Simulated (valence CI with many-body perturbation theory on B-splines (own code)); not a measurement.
## Which ion has this spectrum?

A relativistic CI+MBPT calculation for an atom or ion with 5 electrons gives these levels (eV):

```
  J  Parity       E     g
1/2     odd     0.0  0.59
1/2    even   380.8  1.96
3/2     odd  3476.9  1.28
3/2    even  3747.7  1.59
5/2    even  3790.8  1.28
1/2    even  3889.8  1.28
3/2    even  3890.1  0.96
3/2     odd  4279.8  1.29
5/2    even  7242.7  1.40
1/2    even  7385.0  1.91
3/2    even  7385.5  1.15
3/2     odd  7690.4  1.42
5/2     odd  7711.5  1.14
1/2     odd  7789.2  0.59
```

The energies are calculated, and their last digits are not significant.

Which is it?
A. Ra83+
B. Rn81+
C. Pa86+
D. Ac84+

D. Ac84+, ground level (2s^2 2p1/2) J=1/2.

Timing: the run behind this took 1.9 min of wall time on one thread of Intel Xeon Platinum 8581C (Emerald Rapids). The host was shared with other jobs, which can slow a run.
